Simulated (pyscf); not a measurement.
Group migration: •H₂C–CH(SiH₃)–Cl → H₃Si–CH•–CH₂–Cl

Gas phase, doublet surface, charge 0. Bonds broken: C2–Cl10. Bonds formed: C1–Cl10. PySCF, gas phase, ωB97X-D3(BJ)/def2-SVP geometries.

Transition state (Å):

```xyz
10

C     -0.0166    -0.3328    -0.9491
C      0.1901     0.1807     0.2972
Si    -1.2169     0.5714     1.4851
H     -1.0250    -0.4483    -1.3596
H      0.8151    -0.5659    -1.6227
H      1.2295     0.3007     0.6287
H     -2.4940     0.1310     0.8606
H     -0.9917    -0.1056     2.7898
H     -1.2638     2.0460     1.7197
Cl    -0.1713    -2.4584     0.3470
```

One imaginary mode, 92i cm⁻¹; descent along it reached the two sides named.

```
bond     change  reactant side (Å)  saddle  product side
-------  ------  -----------------  ------  ------------
C2–Cl10  breaks              1.823     2.7           2.7
C1–Cl10   forms                2.7   2.494         1.791
```

Electronic energies relative to the reactant's lowest minimum found (kcal/mol):

```json
[
 {"level": "ωB97X-D3(BJ)/def2-TZVP", "barrier": "9.4", "reaction energy": "-3.3", "reverse barrier": "12.7"},
 {"level": "PBE/def2-TZVP", "barrier": "5.8", "reaction energy": "-2.7", "reverse barrier": "8.5"},
 {"level": "r²SCAN/def2-TZVP", "barrier": "8.3", "reaction energy": "-2.9", "reverse barrier": "11.2"},
 {"level": "B3LYP-D3(BJ)/def2-TZVP", "barrier": "3.6", "reaction energy": "-2.8", "reverse barrier": "6.4"},
 {"level": "PBE0-D3(BJ)/def2-TZVP", "barrier": "9.6", "reaction energy": "-3.2", "reverse barrier": "12.8"},
 {"level": "M06-2X/def2-TZVP", "barrier": "8.8", "reaction energy": "-3.1", "reverse barrier": "11.9"},
 {"level": "ωB97M-D3(BJ)/def2-TZVP", "barrier": "7.5", "reaction energy": "-3.3", "reverse barrier": "10.8"},
 {"level": "HF/def2-TZVP", "barrier": "11.1", "reaction energy": "-4.7", "reverse barrier": "15.7"}
]
```

With ωB97M-D3(BJ)/def2-TZVP energies and thermal terms (ideal gas, 1 atm, RRHO with modes under 100 cm⁻¹ raised to 100, one conformer, R ln 2 for chiral ones without a mode under 150 cm⁻¹), in kcal/mol:

```csv
T (K),ΔH‡,ΔG‡,ΔH,ΔG
298,7.8,8.2,-2.6,-2.4
600,7.0,9.0,-3.0,-2.1
900,6.3,10.1,-3.2,-1.6
1200,5.6,11.5,-3.3,-1.0
```

•H₂C–CH(SiH₃)–Cl lies 62.4 kcal/mol over its isomer H₃C–Si•(CH₃)–Cl (electronic energy, ωB97M-D3(BJ)/def2-TZVP). H₃Si–CH•–CH₂–Cl lies 59.1 kcal/mol over its isomer H₃C–Si•(CH₃)–Cl (electronic energy, ωB97M-D3(BJ)/def2-TZVP). One saddle was located; it need not be the lowest between these sides.
